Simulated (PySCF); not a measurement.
The vertical singlet excitations below were computed for one of the candidates. Computed, not measured: TDDFT B3LYP/def2-SVPD, vertical, gas phase, core orbitals frozen in the response (PySCF). Geometries: PBE0-D3(BJ)/def2-SVP, one conformer each. Relativistic effects are left out although some hold elements past zinc.

```
state  ν̃ (cm⁻¹)       f  main configurations (H = HOMO, L = LUMO)
   S1      38230   0.020                    H→L (83%), H→L+1 (16%)
   S2      40180   0.072                    H→L+1 (82%), H→L (15%)
   S3      42720   0.063                               H→L+2 (93%)
   S4      47060  0.0046                   H→L+3 (88%), H→L+4 (9%)
   S5      48370  0.0097                               H→L+5 (85%)
   S6      48980   0.189     H→L+4 (63%), H→L+7 (12%), H→L+5 (10%)
   S7      49680   0.016                               H-1→L (87%)
   S8      50820   0.025                             H-1→L+1 (86%)
   S9      51270  0.0033                               H→L+6 (93%)
  S10      52330  0.0046                               H→L+8 (92%)
```

Orbital energies (eV): HOMO-3 -9.20, HOMO-2 -8.21, HOMO-1 -6.97, HOMO -5.84, LUMO -0.29, LUMO+1 -0.16, LUMO+2 0.15.

Question: Which structure fits? All have the formula C7H14GeO.
A. `[GeH3][O]C1CC2(CCC2)C1`
B. `C=CC/C(C)=C(/C)[O][GeH3]`
C. `[GeH3][O]C1CCC=CCC1`

Answer: B. Its S1, at 4.74 eV, is the lowest among the candidates; the nearest of the others has S1 at 6.07 eV. S1 is HOMO→LUMO (83%), HOMO→LUMO+1 (16%). Löwdin shares by element: HOMO carbon 61% or more, oxygen 17% (atoms not listed hold the other 22%); LUMO germanium 40%, hydrogen 24% or more, oxygen 12% (atoms not listed hold the other 23%). At the same level the other candidates give, for their lowest levels:
- `[GeH3][O]C1CCC=CCC1`: 6.19 eV (f 0.006); 6.22 eV (f 0.021); 6.34 eV (f 0.024); 6.48 eV (f 0.064); 6.58 eV (f 0.042); T1 4.17 eV; HOMO -6.78, LUMO -0.06 eV
- `[GeH3][O]C1CC2(CCC2)C1`: 6.07 eV (f 0.004); 6.42 eV (f 0.009); 6.84 eV (f 0.060); 6.94 eV (f 0.006); 7.12 eV (f 0.035); T1 5.81 eV; HOMO -7.14, LUMO -0.06 eV

The values belong to the conformer `[CH2:1]=[CH:2][CH2:3]/[C:4]([CH3:5])=[C:6](/[CH3:7])[O:8][GeH3:9]`: C1–C2–C3–C4 -116°, C2–C3–C4–C5 76°, C4–C6–O8–Ge9 -136°.
Triplets come from the Tamm–Dancoff approximation.

Timing: 3 timed runs behind this (TDDFT B3LYP/def2-SVPD; inputs of 23 atoms) took 5.8 to 11 min of wall time each, on one thread of Arm Neoverse V1 or Arm Neoverse V2. The hosts were shared with other jobs, which can slow a run.
